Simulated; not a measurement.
Cost and result for the atomization energy of CH₄B₂O (`B1CBO1`) (8 atoms, 8 bonds).

Cartesian coordinates in Å:
```
B -0.1214 0.9906 0.2685
C -0.5781 -0.2939 -0.5138
B 0.7145 -0.6886 0.2886
O 0.7136 0.3696 1.1964
H -0.1954 2.1757 0.1493
H -0.7064 -0.3707 -1.5891
H -1.4431 -0.7183 0.0071
H 1.6164 -1.4643 0.1930
```

Total charge 0; spin multiplicity 1. All single points use the PBE0-D4/def2-TZVP geometry. Program: an electronic-structure code. All runs use 2 threads of an Arm Neoverse V1 on a shared host. Times are those of one run each, without the atoms' runs, and a repeat can differ threefold. Electronic energies, without spin–orbit coupling; frozen cores. CCSD(T)/CBS adds CCSD(T) − MP2 in def2-TZVPP to the MP2 limit, and its time is that of the two runs behind it. T1 = 0.014. HSE06 is the plane-wave form, built on full-range PBE exchange.

CCSD(T)/CBS is a level of theory with its own doubt, some kJ/mol a heavy atom from the limit and from the frozen cores, so smaller differences don't rank the functionals.

```json
{"level": "LDA (SPW92)/def2-TZVPP", "functions": "180", "wall time": "1 s"}
{"level": "CCSD(T)/def2-SVP", "functions": "76", "wall time": "1.1 s"}
{"level": "BLYP-D4/def2-TZVPP", "functions": "180", "wall time": "2 s"}
{"level": "PBE-D4/def2-TZVPP (with forces)", "functions": "180", "wall time": "2.1 s"}
{"level": "HSE06-D4/def2-TZVPP", "functions": "180", "wall time": "2.4 s"}
{"level": "r2SCAN-D4/def2-TZVPP (with forces)", "functions": "180", "wall time": "3.7 s"}
{"level": "r2SCANh-D4/def2-TZVPP", "functions": "180", "wall time": "3.8 s"}
{"level": "B2PLYP/def2-TZVPP", "functions": "180", "wall time": "3.8 s"}
{"level": "ωB97X-V/def2-TZVPP", "functions": "180", "wall time": "6.5 s"}
{"level": "ωB97M-V/def2-TZVPP (with forces)", "functions": "180", "wall time": "8.5 s"}
{"level": "MP2/def2-QZVPP", "functions": "348", "wall time": "14 s"}
{"level": "CCSD(T)/def2-TZVPP", "functions": "180", "wall time": "15 s"}
{"level": "CCSD(T)/CBS(def2)", "functions": "–", "wall time": "29 s"}
```

**Question.** What atomization energy does each give, and how far from CCSD(T)/CBS? (An estimate is asked.)

**Answer.** The program gave:
```tsv
level	atomization (kJ/mol)	difference from CCSD(T)/CBS	per bond
LDA (SPW92)/def2-TZVPP	3825.0	495.5	61.9
CCSD(T)/def2-SVP	3211.9	-117.6	-14.7
BLYP-D4/def2-TZVPP	3341.8	12.3	1.5
PBE-D4/def2-TZVPP (with forces)	3429.5	100.0	12.5
HSE06-D4/def2-TZVPP	3378.8	49.3	6.2
r2SCAN-D4/def2-TZVPP (with forces)	3382.4	52.9	6.6
r2SCANh-D4/def2-TZVPP	3362.7	33.2	4.2
B2PLYP/def2-TZVPP	3328.3	-1.2	-0.1
ωB97X-V/def2-TZVPP	3354.9	25.4	3.2
ωB97M-V/def2-TZVPP (with forces)	3371.3	41.8	5.2
MP2/def2-QZVPP	3389.7	60.2	7.5
CCSD(T)/def2-TZVPP	3256.0	-73.5	-9.2
CCSD(T)/CBS(def2)	3329.5	0.0	0.0
```

From PBE to PBE0 (25 % exact exchange), in def2-TZVPP and without D4, the atomization energy moves by −51.4 kJ/mol: exact exchange takes away binding that semilocal exchange gives to molecules. In def2-TZVPP, CCSD(T) changes the Hartree–Fock value by +694.2 kJ/mol (the triples alone add +47.1 kJ/mol) and MP2 changes it by +784.4 kJ/mol; breaking electron pairs costs correlation energy, which Hartree–Fock lacks. The D4 term adds +18.5 kJ/mol with B3LYP and +9.4 kJ/mol with PBE0; it sums over pairs of atoms, weighted by their polarisabilities, and B3LYP, whose exchange is more repulsive, gets the larger term.

B3LYP here is the variant with VWN-RPA as its local correlation; programs differ in this.
